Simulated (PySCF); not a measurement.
## How the electrostatic solvation energy scales with the dielectric constant

System: H$_{5}$AlClNO$_{2}$ (SMILES N.[OH][Al]([OH])[Cl]), singlet, geometry from GFN2-xTB (such geometries of metal compounds can be far from the true shape). Level: B3LYP/6-31G in PySCF. Sums are taken with unrounded values, so a last digit can differ.

IEF-PCM at a fixed geometry gives E(solvent) - E(gas) = -16.90 kcal/mol in acetonitrile (ε = 35.688). Other solvents: dichloromethane (ε = 8.93), chloroform (ε = 4.7113), n-hexane (ε = 1.8819).

### Question
Estimate the other solvents by scaling with f(ε) = (ε - 1)/(2ε + 1) (Onsager, for a dipole).

### Answer
f = 0.4793 for acetonitrile; each estimate is -16.90 × f(ε)/0.4793.
| solvent | f(ε) | estimate (kcal/mol) | IEF-PCM run (kcal/mol) |
|---|---|---|---|
| dichloromethane | 0.4205 | -14.83 | -14.90 |
| chloroform | 0.3561 | -12.55 | -12.70 |
| n-hexane | 0.1851 | -6.53 | -6.74 |
The scaling leaves out higher multipoles, the cavity's shape and the solute's polarisation. Cavity and dispersion terms are in neither column.
